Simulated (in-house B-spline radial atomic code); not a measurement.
# wB97X excitations of neutral copernicium

Method: wB97X. Computed with a B-spline radial code for spherical atoms: linear response of the closed shell [Rn] 5f14 6d10 7s2 with the functional's adiabatic kernel; scalar-relativistic (spin-free one-electron X2C), finite nucleus, no spin-orbit coupling, no double excitations, S, P, D and F terms only; shells from n = 5 respond. Only terms of natural parity with L up to 3 were computed.

Spin-orbit coupling is strong here, so these LS terms don't match observed levels.

Command:
```bash
python run_td.py task.json out
```
Settings (radii: box in bohr, nucleus in fm):
```
Z                        112
electrons                112
configuration            [Rn] 5f14 6d10 7s2
hamiltonian              x2c
method                   wb97x
box_radius               75
rms_radius               6.07159
intervals                75
```

Cost of the run: 13 s on 1 thread of Arm Neoverse N1, with other jobs on the host.

The lowest states, in the order of their Tamm-Dancoff energies; the method's threshold (minus the highest occupied level) is 11.862 eV. Labels give the largest channel, * marks a mixed state, and oscillator strengths are full-response dipole values. Semilocal kernels can invert the small singlet-triplet splittings of Rydberg terms. Energies in eV:

| state | full response | Tamm-Dancoff | oscillator strength |
| --- | --- | --- | --- |
| 6d → 7p 3P | 6.885 | 6.967 | - |
| 6d → 7p 3F | ? | ? | - |
| 6d → 7p 1F | 7.296 | 7.303 | - |
| 6d → 7p 1P* | 7.526 | 7.557 | 0.0315 |
| 7s → 7p 3P | 7.892 | 7.926 | - |
| 7s → 7p 1P* | 8.895 | 9.079 | 1.59 |
| 6d → 8s 3D | 9.379 | 9.383 | - |
| 6d → 8s 1D | 9.451 | 9.455 | - |
| 7s → 8s 3S | 9.586 | 9.595 | - |
| 7s → 8s 1S | 9.918 | 9.927 | - |
| 6d → 8p 3P | 10.193 | 10.200 | - |
| 6d → 8p 3F | 10.247 | 10.249 | - |
| 6d → 8p 1F | ? | ? | - |
| 6d → 8p 1P | 10.335 | 10.350 | 0.0707 |
| 6d → 7d 3S | 10.459 | 10.460 | - |
| 6d → 7d 3D | 10.490 | 10.492 | - |

(1) Where does 6d → 8p 1F lie?

(2) Where does 6d → 7p 3F lie?

(3) How large is the singlet-triplet splitting of 6d → 7p (F terms) in Tamm-Dancoff?

(4) What polarisabilities and dispersion coefficient does the method give?

Answers

(1) At 10.284 eV in full response, 10.285 eV in Tamm-Dancoff.

(2) At 7.070 eV in full response, 7.110 eV in Tamm-Dancoff.

(3) 0.193 eV, from the unrounded values.

(4) Dipole 29.78 bohr³, quadrupole 162.2 bohr⁵, C6 350 hartree·bohr⁶ for two such species. Recommended dipole value: 28 ± 2 bohr³ (Schwerdtfeger and Nagle, table of static dipole polarizabilities (2023 update)), which includes relativity and correlation.
